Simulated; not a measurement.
Values are calculated unless marked as measured or tabulated.
Md21+, 80 electrons, occupied as [Xe] 4f14 5d10 6s1 6p1 (not the ground configuration).

Code: a radial shooting solver on a logarithmic mesh with Libxc functionals. Model: Dirac Kohn-Sham, LDA (Slater exchange, Perdew-Wang correlation), spin-unpolarised, spherical densities, finite nucleus; open shells fill j = l - 1/2 first; Fermi nuclear charge, rms radius 5.89 fm (estimated from 0.836 A^(1/3) + 0.57 fm).

Energy parts (hartree):
| part | energy |
|---|---|
| total | -35646.4224 |
| kinetic | 46240.5245 |
| electron-nucleus | -92964.0477 |
| Hartree | 11610.7278 |
| exchange-correlation | -533.6271 |

Orbitals (lengths in bohr, moments of r in powers of bohr; <r^-3> diverges for s and p1/2):
| orbital | occ. | eigenvalue (hartree) | <r^-3> | <r^4> |
|---|---|---|---|---|
| 1s1/2 | 2 | -5371.174 | - | 1.176e-07 |
| 2s1/2 | 2 | -1055.482 | - | 0.00001514 |
| 2p1/2 | 2 | -1023.677 | - | 8.337e-06 |
| 2p3/2 | 4 | -797.6346 | 49840 | 0.00001882 |
| 3s1/2 | 2 | -287.7219 | - | 0.0005373 |
| 3p1/2 | 2 | -272.7388 | - | 0.0004453 |
| 3p3/2 | 4 | -219.3805 | 12900 | 0.0008024 |
| 3d3/2 | 4 | -195.6913 | 2317 | 0.0004951 |
| 3d5/2 | 6 | -185.5147 | 1678 | 0.0005814 |
| 4s1/2 | 2 | -90.18766 | - | 0.01035 |
| 4p1/2 | 2 | -83.16403 | - | 0.01023 |
| 4p3/2 | 4 | -68.51803 | 3605 | 0.01717 |
| 4d3/2 | 4 | -57.40228 | 622.5 | 0.01694 |
| 4d5/2 | 6 | -54.80771 | 437.1 | 0.01937 |
| 4f5/2 | 6 | -40.19369 | 114.6 | 0.01734 |
| 4f7/2 | 8 | -39.46238 | 105.9 | 0.01846 |
| 5s1/2 | 2 | -34.01180 | - | 0.1521 |
| 5p1/2 | 2 | -31.01763 | - | 0.1694 |
| 5p3/2 | 4 | -26.88647 | 1032 | 0.2686 |
| 5d3/2 | 4 | -22.35858 | 163.6 | 0.3470 |
| 5d5/2 | 6 | -21.68392 | 114.8 | 0.3882 |
| 5f5/2 | 0 | -16.25869 | 24.89 | 0.6205 |
| 5f7/2 | 0 | -16.10195 | 23.05 | 0.6481 |
| 6s1/2 | 1 | -16.85160 | - | 1.585 |
| 6p1/2 | 1 | -15.58493 | - | 1.854 |
| 6p3/2 | 0 | -14.15110 | 370.8 | 2.661 |
| 7s1/2 | 0 | -10.16415 | - | 10.23 |

The highest occupied level is 6p1/2 at -424.09 eV. The configuration is held as typed, so some empty levels lie below it. The electron density at the nucleus is 1.322e+07 e/bohr^3.

Timing: the run behind this took 0.16 s of wall time on one thread (processor not recorded).
